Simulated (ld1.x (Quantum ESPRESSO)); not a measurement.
**PBE ultrasoft dataset for Gd (Z = 64), scalar-relativistic all-electron reference.**

gadolinium (Gd), ultrasoft, made with ld1.x (Quantum ESPRESSO) 7.5 (PBE, scalar-relativistic). Core [Kr] 4d10, reference 4f7 5s2 5p6 5d1 6s1 6p0 (charge +1). Waves: 5s (bound): rcut 1.75, rcutus 2.40 bohr; 6s (bound): rcut 1.75, rcutus 2.40 bohr; 5p (bound): rcut 2.00, rcutus 2.20 bohr; 6p (bound, empty): rcut 2.00, rcutus 2.20 bohr; 5d (bound): rcut 1.80, rcutus 2.50 bohr; 5d channel at 2.1 Ry: rcut 1.80, rcutus 2.50 bohr; 4f (bound): rcut 0.85, rcutus 1.00 bohr; 4f channel at -0.4 Ry: rcut 0.85, rcutus 1.00 bohr. Local part: all-electron potential smoothed inside 1.10 bohr (lloc = -1). Core correction: Bessel-smoothed model core, default radius (core density twice the valence density). Augmentation charge: built from norm-conserving waves at rcut, not smoothed further.

(1) Is a potential produced?

Answers

(1) No. ld1.x (Quantum ESPRESSO) 7.5 stopped with "chargeps: negative rho": the pseudo-density turned negative during the self-consistent test, most likely because a state had been found with a wrong node count and its wave set to zero before. Before that it printed "Warning: n=2, l=1 expected 0 nodes, found 1".

Run time: the calculation behind this lasted 0.67 s of wall time on one thread (processor not recorded).
